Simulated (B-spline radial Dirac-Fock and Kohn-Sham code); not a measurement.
## Radiative decay of the M3 hole in Db⁷⁺

System: the Db⁷⁺ ion, 1s2 2s2 2p6 3s2 3p6 3d10 4s2 4p6 4d10 4f14 5s2 5p6 5d10 5f12 6s2 6p6 (tabulated as the ground configuration, which this calculation does not bear out).

Input file task.json (cfg lists n, l and occupation; rrms is the nuclear radius in fm):

```json
{"items": [{
  "Z": 105,
  "q": 7,
  "cfg": [[1, 0, 2], [2, 0, 2], [2, 1, 6], [3, 0, 2], [3, 1, 6], [3, 2, 10], [4, 0, 2], [4, 1, 6], [4, 2, 10], [4, 3, 14], [5, 0, 2], [5, 1, 6], [5, 2, 10], [5, 3, 12], [6, 0, 2], [6, 1, 6]],
  "A": 268,
  "rrms": 5.9599,
  "do": ["binding", "quiet", "decay"],
  "holes": ["K", "L1", "L2", "L3", "M1", "M2", "M3", "M4", "M5", "N1", "N2", "N3", "N4", "N5", "N6", "N7"]
}]}
```

Run with: `python xray_run.py task.json out`

Calculated with a radial atomic solver, using a relativistic independent-particle model: LDA orbitals of the hole state, radiative multipoles to third order, Auger rates from the Coulomb interaction with a continuum orbital, Dirac-Fock energies.

```
 line  multipole  energy (eV)  width (meV)  share (%)
M3-M4         E1        713.5        0.212     0.0682
M3-M5         E1       1040.3         6.44       2.08
M3-N1         E1       3838.7         51.0       16.5
M3-N2         E2       4059.9        0.200     0.0643
M3-N3         E2       4561.3        0.175     0.0564
M3-N4         E1       4904.7         22.3       7.18
M3-N5         E1       4990.9          160       51.7
M3-N6         E2            –        0.536      0.173
M3-N7         E2            –         3.20       1.03
M3-O1         E1       5622.6         14.0       4.50
M3-O2         E2       5718.4       0.0502     0.0162
M3-O3         E2       5852.3       0.0551     0.0178
M3-O4         E1       5994.1         5.70       1.84
M3-O5         E1       6014.1         42.4       13.7
M3-P1         E1       6117.7         3.23       1.04
M3-O6         E2       6176.7       0.0518     0.0167
M3-O7         E2       6180.4        0.317      0.102
```

The listed lines hold 100.0 % of the radiative rate. A dash stands for an energy that rests on an unreliable hole state. The radiative width is 0.310 eV in the length form and 0.309 eV in the velocity form; the two differ because the transition energies are not eigenvalue differences of the potential that gave the orbitals.
